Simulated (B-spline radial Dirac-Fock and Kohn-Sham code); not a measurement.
# Bk³⁺: L3-M23M23 lines in intermediate coupling

System: the Bk³⁺ ion, [Rn] 5f8, inside a Watson sphere of charge -3 and radius 1.8 Å (a model of the Madelung potential; inside it an electron's potential energy is raised by 24.0 eV).

Input file task.json (cfg lists n, l and occupation; rrms is the nuclear radius in fm):

```json
{"items": [{
  "Z": 97,
  "q": 3,
  "cfg": [[1, 0, 2], [2, 0, 2], [2, 1, 6], [3, 0, 2], [3, 1, 6], [3, 2, 10], [4, 0, 2], [4, 1, 6], [4, 2, 10], [4, 3, 14], [5, 0, 2], [5, 1, 6], [5, 2, 10], [5, 3, 8], [6, 0, 2], [6, 1, 6]],
  "A": 247,
  "rrms": 5.8153,
  "watson": [-3, 1.8],
  "do": ["binding", "quiet", "double"]
}]}
```

Launch: `python xray_run.py task.json out`

Method: Dirac-Fock (average of configuration) total-energy differences with a finite nucleus, the Breit interaction including its frequency dependence, and self-energy and vacuum-polarisation corrections. Computed with a radial B-spline solver. The two-hole levels come from diagonalising the Coulomb interaction among the jj configurations; intensities are independent-particle Coulomb rates. Kinetic energies are from the vacuum level. Electron correlation is not included. Open outer shells are spectators and are not coupled to the holes.

| kinetic energy (eV) | J | leading jj holes (weight) | leading LS term (weight) | intensity (%) |
| --- | --- | --- | --- | --- |
| 7011.2 | 0 | M2M2 (1.00) | ³P0 (0.66) | 0.0 |
| 8188.9 | 2 | M2M3 (1.00) | ¹D2 (0.67) | 33.5 |
| 8201.9 | 1 | M2M3 (1.00) | ³P1 (1.00) | 14.7 |
| 9339.0 | 0 | M3M3 (1.00) | ¹S0 (0.66) | 12.3 |
| 9365.3 | 2 | M3M3 (1.00) | ³P2 (0.67) | 39.5 |

The strongest line, by its leading LS label ³P2, lies at 9365.3 eV. The mean weight of the leading component is 1.00 in jj and 0.73 in LS coupling, so jj labels describe these levels better.
